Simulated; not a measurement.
Calculated with an electronic-structure code (gas phase, PBE0-D4/def2-TZVP geometries, no zero-point term in ΔE). CCSD(T)/CBS is the MP2 limit (def2-TZVPP, def2-QZVPP) plus CCSD(T) − MP2 in def2-TZVPP, frozen cores. Functionals use def2-TZVPP. B3LYP here is the variant with VWN-RPA as its local correlation; programs differ in this. For As, Ge outer-core shells are correlated without core-valence functions, which leaves a few kJ/mol of doubt a bond. Scalar relativity is left out up to krypton. One conformer a species, not always the lowest.

Reaction (redistribution): `CN[AsH]C` + `[F][GeH2][CH2][SiH3]` → `C[AsH]C[SiH3]` + `C[NH][GeH2][F]`

```tsv
level	ΔE (kJ/mol)	difference from CCSD(T)/CBS
PBE-D4	-23.4	2.6
r2SCAN-D4	-23.9	2.1
B3LYP-D4	-24.2	1.8
ωB97X-V	-23.5	2.5
ωB97M-V	-23.2	2.8
r2SCAN	-23.7	2.3
PBE0	-23.8	2.2
HF/def2-TZVPP	-25.3	0.7
SCS-MP2/def2-TZVPP	-27.2	-1.2
CCSD/def2-TZVPP	-26.0	0.0
CCSD(T)/def2-TZVPP	-26.3	-0.3
MP2/def2-QZVPP	-28.2	-2.2
SCS-MP2/def2-QZVPP	-27.2	-1.2
HF/CBS(def2)	-25.6	0.4
MP2/CBS(def2)	-28.0	-2.0
CCSD/CBS(def2)	-25.7	0.3
CCSD(T)/CBS	-26.0	0
```

Largest T1 diagnostic among the species: 0.011.

CCSD(T)/CBS has its own doubt, a few kJ/mol and more with outer-core shells, so smaller differences from it don't rank the levels.

Wall-clock times of runs on species here (10 to 13 atoms): PBE-D4/def2-TZVPP single point (4 runs), 1.4 to 4.3 s each; PBE0-D4/def2-TZVP vibrational analysis (2 runs), 1.9 to 3.7 min each. They ran on 4 threads of various AMD EPYC, Arm Neoverse and Intel Xeon processors. The hosts were shared with other jobs. The program was a development build.
